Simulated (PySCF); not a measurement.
Geometries of 3 isomers of C4H10Si, from PBE0-D3(BJ)/def2-SVP geometry optimisation, gas phase (PySCF 2.14.0). One conformer each, no zero-point energy, no frequencies.

**Question.** Which isomer lies lowest at this level?
A.
```xyz
15
angstrom
C     -1.484    1.465    0.633
C     -0.909    0.362    0.132
C     -1.583   -0.482   -0.914
Si     0.792   -0.165    0.742
C      2.016   -0.296   -0.682
H     -0.993    2.080    1.394
H     -2.475    1.798    0.301
H     -1.694   -1.525   -0.574
H     -0.986   -0.519   -1.841
H     -2.582   -0.097   -1.170
H      0.686   -1.505    1.409
H      1.267    0.830    1.753
H      2.102    0.664   -1.212
H      3.015   -0.578   -0.315
H      1.695   -1.061   -1.406
```
B.
```xyz
15
angstrom
C      0.433   -0.752    0.975
C     -0.777   -1.047    0.083
C     -1.323    0.280   -0.467
Si     0.248    1.305   -0.777
C      1.404    0.159    0.207
H      0.919   -1.682    1.314
H      0.085   -0.233    1.887
H     -1.548   -1.617    0.628
H     -0.454   -1.689   -0.756
H     -1.936    0.789    0.296
H     -1.961    0.146   -1.353
H      0.162    2.693   -0.224
H      0.623    1.411   -2.223
H      2.008   -0.433   -0.501
H      2.110    0.685    0.868
```
C.
```xyz
15
angstrom
C      2.181    0.568    0.374
Si     0.401    0.630   -0.215
C     -1.028    0.230    0.968
C     -1.656   -0.564   -0.208
C     -0.397   -0.866   -1.064
H      2.405    1.426    1.028
H      2.375   -0.355    0.942
H      2.881    0.601   -0.476
H      0.164    1.903   -0.972
H     -0.691   -0.449    1.770
H     -1.652    1.014    1.420
H     -2.340    0.091   -0.773
H     -2.241   -1.452    0.088
H     -0.543   -0.921   -2.152
H      0.088   -1.800   -0.734
```

**Answer.** B. That is `C1C[SiH2]CC1`, 9.0 kcal/mol below the next.

```json
{"SMILES": "C1CC[SiH2]C1", "atoms numbered as above": "[CH2:1]1[CH2:2][CH2:3][SiH2:4][CH2:5]1", "E (Eh)": "-447.43375", "relative (kcal/mol)": "0.0", "relative (kJ/mol)": "0.0", "dipole (D)": "0.70"}
{"SMILES": "C[SiH]1CCC1", "atoms numbered as above": "[CH3:1][SiH:2]1[CH2:3][CH2:4][CH2:5]1", "E (Eh)": "-447.41946", "relative (kcal/mol)": "9.0", "relative (kJ/mol)": "37.5", "dipole (D)": "0.68"}
{"SMILES": "C=C(C)[SiH2]C", "atoms numbered as above": "[CH2:1]=[C:2]([CH3:3])[SiH2:4][CH3:5]", "E (Eh)": "-447.40635", "relative (kcal/mol)": "17.2", "relative (kJ/mol)": "71.9", "dipole (D)": "0.88"}
```

As drawn, the highest has a C=C bond outside aromatic rings, which the lowest lacks.

Run times: 3 timed runs behind this (PBE0-D3(BJ)/def2-SVP geometry optimisation; inputs of 15 atoms) took 26 to 73 s of wall time each, on one thread of Arm Neoverse V2 (where recorded). Some hosts were shared with other jobs, which can slow a run.
